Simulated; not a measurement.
Species: Lu2+. Configuration: [Xe] 4f14 6s1.

Method: Dirac Kohn-Sham, PBE, spin-unpolarised, spherical densities, finite nucleus; Fermi nuclear charge, rms radius 5.37 fm; computed with a radial shooting solver on a logarithmic mesh with Libxc functionals.

Energy parts (eV):
| part | energy |
|---|---|
| total | -396700.69 |
| kinetic | 442057.53 |
| electron-nucleus | -985226.08 |
| Hartree | 154676.29 |
| exchange-correlation | -8208.43 |

Orbitals (lengths in bohr, moments of r in powers of bohr; r(max) is where P^2 peaks):
orbital  occ.  eigenvalue (eV)      <r>       <r^4>   <1/r>   r(max)
1s1/2       2        -63160.87  0.01932   7.076e-07   82.18  0.01213
2s1/2       2        -10759.61  0.08125   0.0001076   19.88  0.06950
2p1/2       2        -10272.01  0.06740  0.00006533   19.86  0.05193
2p3/2       4        -9154.533  0.07502  0.00009203   16.96  0.05845
3s1/2       2        -2451.538   0.2122    0.004025   7.291   0.1960
3p1/2       2        -2235.477   0.2020    0.003580   7.208   0.1839
3p3/2       4        -1997.120   0.2162    0.004618   6.463   0.1973
3d3/2       4        -1629.841   0.1898    0.003187   6.353   0.1552
3d5/2       6        -1577.799   0.1942    0.003446   6.173   0.1589
4s1/2       2        -501.7902   0.4779     0.09710   3.053   0.4466
4p1/2       2        -413.7513   0.4850      0.1077   2.943   0.4475
4p3/2       4        -359.5403   0.5177      0.1397   2.683   0.4762
4d3/2       4        -214.6920   0.5410      0.1890   2.462   0.4759
4d5/2       6        -204.7971   0.5525      0.2057   2.398   0.4851
4f5/2       6         -27.6925   0.7115       1.271   1.848   0.4661
4f7/2       8         -26.1664   0.7264       1.421   1.816   0.4715
5s1/2       2         -78.2133    1.169       3.518   1.145    1.044
5p1/2       2         -53.7628    1.305       5.815   1.012    1.133
5p3/2       4         -46.7568    1.412       7.997  0.9232    1.220
5d3/2       0         -17.0661    2.147       52.90  0.5996    1.670
5d5/2       0         -16.5520    2.207       58.71  0.5820    1.718
6s1/2       1         -17.5740    3.061       160.3  0.4143    2.739
6p1/2       0         -12.8477    3.647       324.7  0.3459    3.257
6p3/2       0         -12.0097    3.866       405.4  0.3257    3.477

The highest occupied level is 6s1/2 at -17.574 eV. For comparison, the ionisation energy in NIST's Atomic Spectra Database is 20.959 eV (measured). In exact Kohn-Sham theory the highest level is minus the ionisation energy, but local and semilocal functionals leave it too shallow, through self-interaction and a potential that decays too fast; potentials with the right tail come closer. Summed over all electrons, <r^2> = 42.72 bohr^2, which gives a Langevin (diamagnetic) susceptibility term of -33.8 x 10^-6 cm^3/mol.

Beside tabulated values, note that spin-unpolarised runs miss the spin-polarisation part of the exchange energy of open shells.

The calculation behind this needed 0.25 s of wall time on one thread (processor not recorded).
